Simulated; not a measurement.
```yaml
crystal:
  periodic: [false, false, false]
  atoms:
    - {symbol: Mn, position_ang: [0.203849, 0.038806, 0.500162]}
    - {symbol: O, position_ang: [0.647910, -0.582299, 2.631338]}
    - {symbol: C, position_ang: [0.357717, -1.689976, 3.213855]}
    - {symbol: C, position_ang: [1.174053, 0.347310, 3.104295]}
    - {symbol: C, position_ang: [2.735322, 0.164522, 2.410687]}
    - {symbol: O, position_ang: [2.404041, 0.165215, 0.828654]}
    - {symbol: C, position_ang: [2.614412, 1.421660, 0.057109]}
    - {symbol: H, position_ang: [0.457596, -2.226679, 4.101647]}
    - {symbol: H, position_ang: [1.883979, -2.415927, 2.834946]}
    - {symbol: H, position_ang: [-0.153411, -2.746060, 2.784491]}
    - {symbol: H, position_ang: [1.075489, 1.421465, 2.984672]}
    - {symbol: H, position_ang: [1.578470, -0.079664, 4.089374]}
    - {symbol: H, position_ang: [3.203957, 1.121864, 2.401257]}
    - {symbol: H, position_ang: [3.055281, -0.969343, 2.276911]}
    - {symbol: H, position_ang: [3.838156, 1.317199, 0.218480]}
    - {symbol: H, position_ang: [2.509066, 2.291526, 0.511085]}
    - {symbol: H, position_ang: [2.488600, 1.167748, -0.834595]}
    - {symbol: O, position_ang: [-2.034774, -0.104908, -0.305974]}
    - {symbol: C, position_ang: [-2.698062, 1.052116, -0.727836]}
    - {symbol: C, position_ang: [-3.443268, 0.672041, -1.646723]}
    - {symbol: C, position_ang: [-2.014273, 2.463593, -0.140334]}
    - {symbol: C, position_ang: [-0.922445, 2.706989, 0.472195]}
    - {symbol: C, position_ang: [-0.342367, 4.179775, 0.921367]}
    - {symbol: F, position_ang: [-0.650591, 4.253201, 2.112830]}
    - {symbol: F, position_ang: [-1.003524, 5.041289, -0.085921]}
    - {symbol: F, position_ang: [0.790848, 4.393578, 0.115777]}
    - {symbol: O, position_ang: [-0.167340, 2.063956, 0.946999]}
    - {symbol: H, position_ang: [-4.114375, -0.136802, -1.435662]}
    - {symbol: H, position_ang: [-3.146341, 0.436943, -2.665794]}
    - {symbol: H, position_ang: [-4.238171, 1.397600, -1.892867]}
    - {symbol: H, position_ang: [-2.616221, 2.998865, -0.729495]}
    - {symbol: O, position_ang: [-0.038146, -2.287278, 0.166287]}
    - {symbol: C, position_ang: [-0.446077, -2.574135, -0.846419]}
    - {symbol: C, position_ang: [-0.745708, -4.277921, -0.788028]}
    - {symbol: C, position_ang: [-0.069052, -2.247850, -2.201055]}
    - {symbol: C, position_ang: [0.314491, -1.055340, -2.299875]}
    - {symbol: C, position_ang: [0.177108, -0.371094, -3.798295]}
    - {symbol: F, position_ang: [-0.920116, 0.573585, -4.117357]}
    - {symbol: F, position_ang: [-0.026114, -1.331615, -4.621156]}
    - {symbol: F, position_ang: [1.439970, 0.110343, -4.143652]}
    - {symbol: O, position_ang: [0.601462, -0.060463, -1.669374]}
    - {symbol: H, position_ang: [-1.310542, -4.341736, -0.186568]}
    - {symbol: H, position_ang: [-0.155781, -5.128924, 0.004347]}
    - {symbol: H, position_ang: [-1.066620, -4.726976, -1.743984]}
    - {symbol: H, position_ang: [-0.594728, -2.710168, -2.964048]}
basis:
  gaussian: {orbitals: def2-TZVP, fitting: {mean_field: def2-universal-jkfit}}
magnetization: {spin_polarized: false, initial_magnetization: 5}
hamiltonian: {xc: {name: revPBE}, dispersion: d4}
scf: {lower_state_search: light}
output: {forces: true}
```

```sh
$ dft run in.yaml --threads 2 --pin off --events-out ev --progress --plain --max-ram 31744MiB --backend cuda --devices 0, --max-vram 18GiB
```

Shortened log:

```
Functional definition: revPBE
2562 factors; integrals over basis functions are off by at most 1.6e0 eV
mean field evaluation 1: about -74639.0035 eV, gradient 1.6e2 eV
mean field evaluation 2: about -74639.0009 eV, gradient 1.6e2 eV
mean field evaluation 4: about -74326.5203 eV, gradient 3.1e2 eV
mean field evaluation 8: about -74692.5267 eV, gradient 1.3e0 eV
mean field evaluation 16: about -74478.0618 eV, gradient 2.1e2 eV
mean field evaluation 32: about -74628.9266 eV, gradient 1.7e2 eV
mean field -74692.53856242 eV, -2744.9001637478 hartree, gradient 1.1e-5 eV, S^2 8.750000; 1 other end points of the search recorded, 0 dependent functions left out
reference -74692.53866084 eV, -2744.9001673647 hartree; 117, 112 occupied and 842, 847 virtual orbitals, 2562 factors
Total energy: -74697.23864916 eV, -2745.0728887498 hartree
Atom 0 force    -1.016215    -0.641304    -1.843311 eV/Å
Atom 1 force   -11.490706    -8.231406    -8.268343 eV/Å
Atom 2 force     1.908174    -9.470679    -2.475755 eV/Å
Atom 3 force    13.568271     8.089889     7.877509 eV/Å
Atom 4 force    -2.340142    -1.122292    -3.869965 eV/Å
Atom 5 force    -2.149539     0.277318     0.940795 eV/Å
Atom 6 force     7.786872    -3.856803     7.400229 eV/Å
Atom 7 force     0.649134     1.852312     3.486944 eV/Å
Atom 8 force    -2.310166     0.397890     0.874252 eV/Å
Atom 9 force     0.497019     3.751517    -1.010361 eV/Å
Atom 10 force    -1.575436     0.095712    -0.024496 eV/Å
Atom 11 force    -0.570112     2.114854     0.472500 eV/Å
Atom 12 force     1.819514     0.186954     1.108968 eV/Å
Atom 13 force     0.289105     2.487483     1.604071 eV/Å
Atom 14 force    -1.858699     0.984887    -1.183775 eV/Å
Atom 15 force    -2.003470     4.102149     1.835904 eV/Å
Atom 16 force    -1.892068    -1.384060    -7.944272 eV/Å
Atom 17 force    -0.359782     2.882842     0.604103 eV/Å
Atom 18 force    14.882691     0.188012    12.537633 eV/Å
Atom 19 force   -10.871696    -0.648660   -10.146079 eV/Å
Atom 20 force    -7.509462    -5.813413    -4.691711 eV/Å
Atom 21 force    -5.641165    12.476323    -3.520712 eV/Å
Atom 22 force    -4.110280    -1.458764   -12.441937 eV/Å
Atom 23 force     1.097749     2.644764     4.805372 eV/Å
Atom 24 force    -3.005783     1.662464     2.460207 eV/Å
Atom 25 force     3.626424    -1.259830     3.788421 eV/Å
Atom 26 force    13.417229   -14.257638     8.268808 eV/Å
Atom 27 force    -0.068669    -1.264331     0.741758 eV/Å
Atom 28 force     1.230308    -0.032702    -0.230384 eV/Å
Atom 29 force    -0.211756     0.857878    -0.231032 eV/Å
Atom 30 force    -1.672921     3.959476    -1.469053 eV/Å
Atom 31 force     2.952680     5.918335    10.088732 eV/Å
Atom 32 force    -0.127475    -9.815314    -8.914184 eV/Å
Atom 33 force    12.880948     0.352782   -11.852669 eV/Å
Atom 34 force    -2.807629    -4.394335     3.543365 eV/Å
Atom 35 force    -0.117301     7.830411    -6.561963 eV/Å
Atom 36 force     0.522291    -0.188092     0.174898 eV/Å
Atom 37 force     2.252087    -0.870450     1.233559 eV/Å
Atom 38 force    -0.929836    -2.406299    -3.052726 eV/Å
Atom 39 force    -1.116977     1.049891     0.264603 eV/Å
Atom 40 force     1.713144     2.801766     5.750626 eV/Å
Atom 41 force   -15.546043    -0.916470    13.619453 eV/Å
Atom 42 force     0.492464     2.294675    -2.651281 eV/Å
Atom 43 force     0.248544    -0.097724     0.367122 eV/Å
Atom 44 force    -0.531322    -1.130016    -1.465825 eV/Å
Dipole moment:     0.106980    -0.275244     1.719950 e Å
```

Run time 22 s (2 threads of AMD EPYC 7R13 on a shared host and a share (18 GiB) of an NVIDIA H100 80GB HBM3), peak host memory 1.9 GiB.

With spin_polarized false and unpaired electrons the run is restricted open-shell.
